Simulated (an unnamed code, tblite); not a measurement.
Cost and result up the ladder for Al(SMe2)H3 (C2H9AlS) (13 atoms). Charge 0, multiplicity 1. Geometry: r2SCAN-D4/def2-SVP.

Cartesian coordinates in Å:
```
Al -0.031 -0.552 1.964
S -0.810 0.537 -0.111
C -0.741 -0.867 -1.257
C 0.692 1.434 -0.588
H 0.204 -1.414 -1.129
H -0.854 -0.506 -2.290
H -1.584 -1.524 -1.003
H 1.571 0.779 -0.491
H 0.588 1.808 -1.617
H 0.787 2.282 0.104
H -1.272 -1.531 2.217
H 0.152 0.750 2.878
H 1.298 -1.195 1.321
```

The unnamed code on 4 threads of Arm Neoverse V1 on a shared host; xTB runs through tblite. Times are rough, summed over both states, and most runs start from the orbitals of an earlier one. PBE0-D4/def2-TZVP serves as the yardstick here, not as an exact answer. The other state is a doublet.

The xTB rows come from tblite. HOMO above LUMO, or a gap near zero within one spin, warns that the state may not be the lowest or that an electron is smeared out.

Run but left out: PBE-D4/def2-TZVP (charge +1 doublet: an occupied level 0.03 eV above an empty one).

Raw xTB energies of ions are shifted by several eV.

| level | functions | vertical IE (eV) | difference from PBE0-D4/def2-TZVP (eV) | remarks |
| --- | --- | --- | --- | --- |
| PBE0-D4/def2-TZVP | 190 | 9.68 | 0.00 | – |
| r2SCAN-D4/def2-TZVP (with forces) | 190 | 9.44 | -0.24 | gap within one spin near zero (+1 doublet) |
| GFN1-xTB | 44 | 14.33 | 4.65 | – |
| GFN2-xTB | 35 | 13.37 | 3.69 | – |

(1) Estimate how long each takes.

Results:

(1) PBE0-D4/def2-TZVP 8.3 s; r2SCAN-D4/def2-TZVP (with forces) 13 s. On shared hardware such times vary by a factor of up to 3.

Wall time of the runs with 13 atoms in the input: PBE0-D4/def2-TZVP single point in the unnamed code (2 runs), 2.3 to 6 s each on 4 threads; r2SCAN-D4/def2-TZVP single point in the unnamed code (2 runs), 4 to 8.5 s each on 4 threads. They ran on Arm Neoverse V1. The times give a sense of scale, and aren't a controlled comparison. The machines were shared with other jobs. The unnamed code was a development build.
